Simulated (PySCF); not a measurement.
# Ionisation energy of Rn⁺ by level of theory

Rn⁺ [Xe] 4f14 5d10 6s2 6p5 (2P) → Rn²⁺ [Xe] 4f14 5d10 6s2 6p4 (3P), as a difference of total energies. All numbers are calculated (PySCF 2.14, the spin-free X2C one-electron Hamiltonian (Gaussian nucleus), in aug-cc-pVTZ-DK3 (9s8p6d3f, 84 functions)). Correlated levels: valence: [Xe] 4f14 5d10 frozen. The calculations carry no spin-orbit coupling.

| method | ionisation energy (eV) |
| --- | --- |
| UHF | 18.843 |
| LDA | 20.171 |
| PBE | 19.818 |
| PBE0 | 19.861 |
| r2SCAN | 19.804 |
| PBEsol | 19.859 |
| BHandHLYP | 19.844 |
| MP2 (valence) | 19.527 |
| SCS-MP2 (valence) | 19.533 |

Q: How much does correlation contribute at MP2 (valence)?

A: 19.527 − (18.843) = 0.684 eV, measured against UHF.

Spin-orbit coupling is strong in these open shells (close to jj coupling). The scalar numbers leave it out and a first-order estimate fails, so it can dominate the gap to the real levels.

Errors of the correlated levels include the incompleteness of this basis and the frozen core.

For comparison: 18.99 ± 0.06 eV (theoretical estimate listed by NIST; NIST Atomic Spectra Database, ionization energies).
